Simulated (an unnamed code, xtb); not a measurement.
One start, two levels: [B5]−, start arrangement: square pyramid.

```xyz
5

B     -0.1380     0.7263    -0.9783
B     -1.2162     0.0490     0.1484
B     -0.0112    -1.0426     0.6454
B      1.0670    -0.3653    -0.4813
B      0.2984     0.6326     0.6658
```
Charge -1, spin multiplicity 1.

With GFN2-xTB as run in xtb the first stationary point (first-order saddle, 172i cm⁻¹; C4v, probably held by the symmetry of the start) lies 0.301 eV below the start; after following the imaginary mode down by a further 0.032 eV, the network of the start is kept, and the end is three-dimensional, 8 bonds (4 B with 3 neighbours, 1 B with 4 neighbours), SMILES B12B3B4B1[B-]234; point group C2v.

**Question.** What does B3LYP (VWN5)-D3(BJ)/def2-TZVPD, restricted (unnamed code) give from the same start?

**Answer.** A different structure: the first stationary point (first-order saddle, 294i cm⁻¹; C4v, probably held by the symmetry of the start) lies 0.341 eV below the start; after following imaginary modes down, by way of another saddle (472i cm⁻¹), by a further 0.45 eV in all, the atoms rearrange to a network that is three-dimensional, 7 bonds (1 B with 2 neighbours, 4 B with 3 neighbours), SMILES B1=[B-]2B3B1B32; point group C2v.
Bond lengths (Å): B1–B2 1.813, B1–B4 1.574, B1–B5 1.575, B2–B3 1.813, B3–B4 1.574, B3–B5 1.575, B4–B5 1.661; angles (°): B2–B1–B4 82.1, B2–B1–B5 82.1, B4–B1–B5 63.7, B1–B2–B3 79.2, B2–B3–B4 82.1, B2–B3–B5 82.1, B4–B3–B5 63.7, B1–B4–B3 94.4, B1–B4–B5 58.2, B3–B4–B5 58.2, B1–B5–B3 94.4, B1–B5–B4 58.2, B3–B5–B4 58.2. The multiplicity was held at 1; other spin states were not compared, and one may lie lower.
B3LYP (VWN5)-D3(BJ): Another start of this set ends 3.09 eV lower at this level (planar, 7 bonds (2 B with 2 neighbours, 2 B with 3 neighbours, 1 B with 4 neighbours); C2v). Bonds are judged by distance (1.2 times the sum of covalent radii, 1.32 for bridging hydrogen, 1.5 where pieces are held stiffly; atoms across a flat four-ring of two O, N, S or halogen bridges, and doubly bridged s-block atoms, are not joined).
